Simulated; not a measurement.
## Match the barriers

Saddle point of CH3BF2, singlet (CH₃BF₂ ([CH3][B]([F])[F]) → CH₂BF ([CH2][B][F]) + HF; bonds formed: F2–H4; bonds broken: B1–F2, C3–H4), PBE0-D4/def2-TZVP structure:

B1  (0.154, -0.186, 0.714)
F2  (1.322, -0.939, -0.386)
C3  (-0.712, 0.399, -0.245)
H4  (0.884, -0.132, -0.819)
F5  (0.667, -0.285, 1.896)
H6  (-0.982, -0.106, -1.167)
H7  (-1.332, 1.251, 0.006)
(Å)

Basis: def2-TZVPP, with def2-QZVPP for the basis limit; cores frozen in the correlated methods. Extrapolation: Hartree–Fock as exp(−7.88 √X), correlation as X^−2.97. Four methods, as single points on the PBE0-D4 structures, gave these electronic barriers from the start structure: 89.55, 93.25, 101.09, 110.37 kcal/mol.

Question: The methods were, in alphabetical order, BHLYP-D4, BLYP-D4, HF, r2SCAN-D4. Which gave which? (A judgement: the text doesn't fix the answer.)

Answer: By the calculation: BLYP-D4 89.55; r2SCAN-D4 93.25; BHLYP-D4 101.09; HF 110.37 kcal/mol. For comparison, CCSD(T) at an estimated basis limit (MP2 extrapolated from triple and quadruple zeta, plus CCSD(T) − MP2 in triple zeta) gives 96.38 kcal/mol.

The T1 diagnostic stays at or below 0.014.

Labels in which every atom is bracketed show which atoms are joined, not bond orders.

For scale, one of the runs: CCSD(T)/def2-TZVPP, 166 basis functions, launched by `dft run in.yaml --threads 2 --pin off --events-out ev --progress --plain --max-ram 4352MiB`. The run took 37 s on 2 CPU threads of an Arm Neoverse V1 (shared host), with 1.5 GiB of host memory at its peak.
